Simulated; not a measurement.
Reaction (redistribution): `[SiH3][SnH]([Cl])[Cl]` + `FC[CH](F)[GeH3]` → `[F][SnH]([SiH3])[Cl]` + `FC[CH](Cl)[GeH3]`

Calculated with an electronic-structure code (gas phase, PBE0-D4/def2-TZVP geometries, no zero-point term in ΔE). CCSD(T)/CBS adds triple-zeta CCSD(T) − MP2 to the extrapolated MP2 energy (def2 sets, frozen cores). DFT in def2-TZVPP. Elements past krypton have def2 core potentials. For Ge, Sn outer-core shells are correlated without core-valence functions, which leaves a few kJ/mol of doubt a bond. Scalar relativity is left out up to krypton. Each species was taken in one conformer, which may not be the lowest.

| level | ΔE (kJ/mol) |
| --- | --- |
| PBE | 8.5 |
| HF/def2-TZVPP | 23.4 |
| SCS-MP2/def2-TZVPP | 1.6 |
| CCSD(T)/def2-TZVPP | 5.7 |

Question: What does CCSD(T)/CBS give? (Estimate.)

Answer: Computed: +1.9 kJ/mol. The listed levels differ from it by 6.6, 21.5, -0.3, 3.8 kJ/mol.

Largest T1 diagnostic among the species: 0.013.

From PBE to PBE0 (25 % exact exchange), in def2-TZVPP and without D4, ΔE moves by +4.2 kJ/mol. In def2-TZVPP, CCSD(T) changes the Hartree–Fock value by −17.7 kJ/mol (the triples alone add −3.0 kJ/mol) and MP2 changes it by −23.8 kJ/mol.

CCSD(T)/CBS has its own doubt, a few kJ/mol and more with outer-core shells, so smaller differences from it don't rank the levels.

Wall-clock times of runs on species here (8 to 11 atoms): PBE0-D4/def2-TZVPP single point (4 runs), 1.6 to 6.5 s each on 2 to 4 threads; CCSD(T)/def2-TZVPP single point (4 runs), 4.3 s to 5.4 min each on 2 to 4 threads, plus one NVIDIA H100 GPU for one of the runs. They ran on AMD EPYC 7R13 or Arm Neoverse V2 (where recorded). Some hosts and some GPUs were shared, and the program was a development build.
